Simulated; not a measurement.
Question: Species: Cn I. Configuration: [Rn] 5f14 6d10 7p2 (a chosen configuration; the ground configuration is not known). All-electron calculation, scalar-relativistic Kohn-Sham, SCAN, spin-unpolarised, spherical densities, finite nucleus; meta-GGA in the generalised Kohn-Sham scheme; Fermi nuclear charge, rms radius 6.07 fm (estimated from 0.836 A^(1/3) + 0.57 fm). Program: a radial shooting solver on a logarithmic mesh with Libxc functionals. Some entries of the table are withheld. Estimate them.

orbital  occ.  eigenvalue (eV)  <r> (bohr)  r(max) (bohr)
1s          2        -192334.9    0.009808       0.005268
2s          2        -39199.08     0.04117            (1)
2p          6        -29448.41     0.04155        0.03183
3s          2        -10521.69      0.1075        0.09926
3p          6        -7915.197      0.1172         0.1078
3d         10        -6327.491      0.1083        0.08954
4s          2        -3012.312         (2)         0.2203
4p          6        -2168.042      0.2574         0.2464
4d         10        -1561.367      0.2661         0.2493
4f         14              (3)      0.2528         0.2105
5s          2        -780.6891      0.4540         0.4394
5p          6        -501.3398      0.5241         0.5037
5d         10        -280.0961      0.5909         0.5531
6s          2        -140.0595      0.9323         0.8744
5f         14         -78.0168      0.7089         0.6111
6p          6              (4)       1.170          1.063
6d         10         -13.0611       1.693          1.376
7p          2          -2.9294       3.894          3.102

Answer: 
(1) 2s r(max) (bohr): 0.03428
(2) 4s <r> (bohr): 0.2294
(3) 4f eigenvalue (eV): -999.3641
(4) 6p eigenvalue (eV): -66.6041

Time and hardware: the run behind this took 0.25 s (wall time) on one thread (processor not recorded).
